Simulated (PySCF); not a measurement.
C₂F₃O₂, doublet, geometry from GFN2-xTB of the parent state (the spin is typed, not shown lowest).

Input for PySCF:
```python
from pyscf import gto, scf, mp

mol = gto.M(
    atom='''
O     1.46064015   -1.26075785    0.19324123
C     1.11662273   -0.10515873    0.01193788
O     1.70559003    0.94756873   -0.16051919
C    -0.52725742    0.05945993   -0.00506733
F    -1.12424353   -0.41863818    1.11869787
F    -0.96678271    1.33724450   -0.11999282
F    -1.11631080   -0.60975015   -1.03237168
''',
    basis='sto-3g',
    spin=1,
    verbose=5,
)

mf = scf.UHF(mol)
mf.kernel()

pt = mp.MP2(mf)
pt.kernel()
print('E(MP2) = %.10f' % pt.e_tot)
```

Task: Predict the SCF-reference dipole moment from PySCF with MP2/STO-3G.

Result: 0.99 D

Task: What is the computed SCF-reference HOMO energy (MP2/STO-3G)?

Result: -7.45 eV

Task: Give the nuclear repulsion energy at the level MP2/STO-3G.

Result: 319.8164 Eh

Task: Predict the SCF-reference Mulliken (on the basis functions themselves) charges in atom order from MP2/STO-3G.

Result: O1 -0.22, C2 0.31, O3 -0.21, C4 0.47, F5 -0.12, F6 -0.12, F7 -0.12

These values belong to the state on which the SCF converged, which isn't shown to be the lowest.
